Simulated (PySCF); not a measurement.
Isomers of C5H11NO.

All values: PBE0/pcSseg-1 (PySCF) at PBE0-D3(BJ)/def2-SVP geometries, gas phase, one conformer each.

(1) Rank by the highest Hirshfeld charge on any atom, lowest value first.
A. `[CH3:1][C:2]([CH3:3])([CH3:4])[C:5]([NH2:6])=[O:7]` with C2–C5–N6–H 180° and 0°
B. `[CH3:1][N:2]1[CH2:3][CH2:4][O:5][CH2:6][CH2:7]1` with C1–N2–C3–C4 177°, N2–C3–C4–O5 56°, C3–C4–O5–C6 -58°, C4–O5–C6–C7 58°
C. `[CH3:1][CH2:2][N:3]([CH:4]=[O:5])[CH2:6][CH3:7]` with C1–C2–N3–C4 93°, C2–N3–C4–O5 1°, C2–N3–C6–C7 -79°

(2) Rank by dipole moment, lowest first.
A. `[CH3:1][CH2:2][N:3]([CH:4]=[O:5])[CH2:6][CH3:7]` with C1–C2–N3–C4 93°, C2–N3–C4–O5 1°, C2–N3–C6–C7 -79°
B. `[CH3:1][C:2](=[O:3])[NH:4][CH:5]([CH3:6])[CH3:7]` with C1–C2–N4–C5 179°, C2–N4–C5–C6 124°
C. `[CH3:1][N:2]1[CH2:3][CH2:4][O:5][CH2:6][CH2:7]1` with C1–N2–C3–C4 177°, N2–C3–C4–O5 56°, C3–C4–O5–C6 -58°, C4–O5–C6–C7 58°
D. `[CH3:1][CH2:2][C:3](=[O:4])[N:5]([CH3:6])[CH3:7]` with C1–C2–C3–O4 -1°

(3) Rank by the highest IAO charge on any atom, highest value first.
A. `[CH3:1][C:2](=[O:3])[NH:4][CH:5]([CH3:6])[CH3:7]` with C1–C2–N4–C5 179°, C2–N4–C5–C6 124°
B. `[CH3:1][N:2]1[CH2:3][CH2:4][O:5][CH2:6][CH2:7]1` with C1–N2–C3–C4 177°, N2–C3–C4–O5 56°, C3–C4–O5–C6 -58°, C4–O5–C6–C7 58°
C. `[CH3:1][CH2:2][C:3](=[O:4])[N:5]([CH3:6])[CH3:7]` with C1–C2–C3–O4 -1°
D. `[CH3:1][CH2:2][N:3]([CH:4]=[O:5])[CH2:6][CH3:7]` with C1–C2–N3–C4 93°, C2–N3–C4–O5 1°, C2–N3–C6–C7 -79°

Answers

(1) B (+0.049 e), C (+0.127 e), A (+0.178 e).

(2) C (1.33 D), B (3.68 D), D (3.83 D), A (4.04 D).

(3) A (+0.432 e), C (+0.415 e), D (+0.295 e), B (+0.148 e).

All values together:

```tsv
SMILES	μ (D)	HOMO (eV)	LUMO (eV)	lowest IAO charge (e)	highest IAO charge (e)	lowest Hirshfeld charge (e)	highest Hirshfeld charge (e)
CCCCC(N)=O	3.70	-7.28	0.89	-0.516 (N)	+0.446 (C)	-0.290 (O)	+0.177 (C)
CC(C)(C)NC=O	3.80	-7.27	0.79	-0.493 (O)	+0.302 (C)	-0.273 (O)	+0.134 (C)
CC(C)(C)C(N)=O	3.63	-7.14	0.89	-0.509 (N)	+0.436 (C)	-0.287 (O)	+0.178 (C)
CC(=O)NC(C)C	3.68	-7.18	0.91	-0.506 (O)	+0.432 (C)	-0.294 (O)	+0.174 (C)
CCN(C=O)CC	4.04	-7.02	0.76	-0.491 (O)	+0.295 (C)	-0.290 (O)	+0.127 (C)
CCCNC(C)=O	3.70	-7.21	0.82	-0.504 (O)	+0.433 (C)	-0.290 (O)	+0.176 (C)
CN1CCOCC1	1.33	-6.25	1.53	-0.394 (O)	+0.148 (H)	-0.149 (O)	+0.049 (H)
CCC(=O)N(C)C	3.83	-6.82	1.01	-0.511 (O)	+0.415 (C)	-0.280 (O)	+0.172 (C)
```

Conformers: `[CH3:1][CH2:2][CH2:3][CH2:4][C:5]([NH2:6])=[O:7]` with C1–C2–C3–C4 180°, C2–C3–C4–C5 179°, C3–C4–C5–N6 177°, C4–C5–N6–H 0° and 179°; `[CH3:1][C:2]([CH3:3])([CH3:4])[NH:5][CH:6]=[O:7]` with C2–N5–C6–O7 0°; `[CH3:1][C:2]([CH3:3])([CH3:4])[C:5]([NH2:6])=[O:7]` with C2–C5–N6–H 180° and 0°; `[CH3:1][C:2](=[O:3])[NH:4][CH:5]([CH3:6])[CH3:7]` with C1–C2–N4–C5 179°, C2–N4–C5–C6 124°; `[CH3:1][CH2:2][N:3]([CH:4]=[O:5])[CH2:6][CH3:7]` with C1–C2–N3–C4 93°, C2–N3–C4–O5 1°, C2–N3–C6–C7 -79°; `[CH3:1][CH2:2][CH2:3][NH:4][C:5]([CH3:6])=[O:7]` with C1–C2–C3–N4 61°, C2–C3–N4–C5 -111°, C3–N4–C5–C6 178°; `[CH3:1][N:2]1[CH2:3][CH2:4][O:5][CH2:6][CH2:7]1` with C1–N2–C3–C4 177°, N2–C3–C4–O5 56°, C3–C4–O5–C6 -58°, C4–O5–C6–C7 58°; `[CH3:1][CH2:2][C:3](=[O:4])[N:5]([CH3:6])[CH3:7]` with C1–C2–C3–O4 -1°.

Timing: 8 timed runs behind this (PBE0/pcSseg-1 NMR shielding; inputs of 18 atoms) took 17 to 34 s of wall time each (median 22 s), on one thread of Arm Neoverse V2 (where recorded). Some hosts were shared, so the times are rough.
